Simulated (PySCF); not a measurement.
**A series of octahedral complexes of Mo(III)**

All values are computed with PySCF: state-averaged CASSCF of the d shell with SC-NEVPT2, spin-free X2C, triple-zeta basis on the metal and double-zeta on the ligands, mean-field spin-orbit coupling; DFT geometries.

```csv
complex,point group,M–L / Å,L–M–L / ° (cis),solvent
[MoBr6]3-,Oh,2.63,90,water
[Mo(NCS)6]3-,C1,2.09,90,water
[MoF6]3-,Oh,2.07,90,water
[MoCl6]3-,Oh,2.49,90,water
[Mo(CN)6]3-,Oh,2.17,90,water
[Mo(H2O)6]3+,Th,2.10,90,water
```

For [MoBr6]3-, [Mo(NCS)6]3-, [Mo(CN)6]3- the d shell alone is too small an active space: their values show what this model gives and aren't sound predictions.

Q: Rank by 10Dq at CASSCF level, lowest first.
A. [Mo(CN)6]3-
B. [MoCl6]3-
C. [Mo(H2O)6]3+
D. [MoBr6]3-
E. [Mo(NCS)6]3-
F. [MoF6]3-

A: D (16274 cm⁻¹), B (17871 cm⁻¹), F (22870 cm⁻¹), C (25910 cm⁻¹), E (33342 cm⁻¹), A (41031 cm⁻¹).

Q: What are the ground states and moments?

A: 
```tsv
complex	shell	ground state (NEVPT2)	total orbital splitting (CASSCF fit) / cm⁻¹	μeff(300 K) / μB
[MoBr6]3-	d3	4A2g	16274	3.78
[Mo(NCS)6]3-	d3	4A2g-like	33351	3.81
[MoF6]3-	d3	4A2g	22870	3.76
[MoCl6]3-	d3	4A2g	17871	3.76
[Mo(CN)6]3-	d3	4A2g	41031	3.83
[Mo(H2O)6]3+	d3	4Ag	25910	3.77
```

In [Mo(NCS)6]3- the symmetry is lower than cubic, so the total splitting isn't 10Dq alone: it holds the effect of the lower symmetry too.

In [MoCl6]3-, [Mo(H2O)6]3+ the metal orbitals mix much with the ligands', for which an active space of the metal shell alone is small.

Time and hardware: 6 timed runs behind this (inputs of 7 to 19 atoms) took 12 s to 3.5 min of wall time each (median 39 s), on one thread of Arm Neoverse V1 or Intel Xeon Platinum 8488C. The hosts were shared with other jobs.
